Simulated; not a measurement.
Q: Species: Cn. Configuration: [Rn] 5f14 6d10 7s2 (a chosen configuration; the ground configuration is not known). Calculated with a radial shooting solver on a logarithmic mesh with Libxc functionals: Dirac Kohn-Sham, exchange-only B88, spin-unpolarised, spherical densities, point nucleus.

Spin-orbit splittings of the eigenvalues, e(l+1/2) - e(l-1/2), with zeta = 2 splitting/(2l+1) and mean radii in bohr:

shell  occ.  splitting (eV)  zeta (eV)  <r> j=l-1/2  <r> j=l+1/2
2p        6           10910       7274      0.03114      0.04462
3p        6            2639       1759      0.09848       0.1225
3d       10           447.4      179.0       0.1044       0.1109
4p        6           751.3      500.9       0.2243       0.2682
4d       10           120.4      48.14       0.2596       0.2711
4f       14           35.38      10.11       0.2504       0.2558
5p        6           214.8      143.2       0.4604       0.5468
5d       10           30.15      12.06       0.5785       0.6042
5f       14           6.307      1.802       0.7036       0.7207
6p        6               ?          ?       0.9928        1.233
6d       10           3.145      1.258        1.675        1.844

Estimate the 6p splitting.

A: 44.18 eV (zeta = 29.45 eV).

Timing: the calculation behind this needed 0.34 s of wall time on one thread (processor not recorded).
